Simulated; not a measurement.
Q: Sg IV, 103 electrons, occupied as [Rn] 5f12 6d5 (not the ground configuration). Method: Dirac Kohn-Sham, BLYP, spin-unpolarised, spherical densities, point nucleus; open shells fill j = l - 1/2 first; computed with a radial shooting solver on a logarithmic mesh with Libxc functionals.

Spin-orbit splittings of the eigenvalues, e(l+1/2) - e(l-1/2), with zeta = 2 splitting/(2l+1) and mean radii in bohr:

| shell | occ. | splitting (eV) | zeta (eV) | <r> j=l-1/2 | <r> j=l+1/2 |
|---|---|---|---|---|---|
| 2p | 6 | 7998 | 5332 | 0.03519 | 0.04757 |
| 3p | 6 | 1910 | 1273 | 0.1092 | 0.1313 |
| 3d | 10 | 346.7 | 138.7 | 0.1122 | 0.1184 |
| 4p | 6 | 532.1 | 354.7 | 0.2487 | 0.2898 |
| 4d | 10 | 90.29 | 36.12 | 0.2821 | 0.2934 |
| 4f | 14 | ? | ? | 0.2737 | 0.2791 |
| 5p | 6 | 145.8 | 97.21 | 0.5170 | 0.6000 |
| 5d | 10 | 21.28 | 8.511 | 0.6433 | 0.6696 |
| 5f | 12 | 3.949 | 1.128 | 0.8242 | 0.8443 |
| 6p | 6 | 27.53 | 18.35 | 1.151 | 1.384 |
| 6d | 5 | 2.214 | 0.8856 | 1.827 | 1.927 |

Estimate the 4f splitting.

A: 25.92 eV (zeta = 7.405 eV).

The run behind this took 0.17 s of wall time on one thread (processor not recorded).
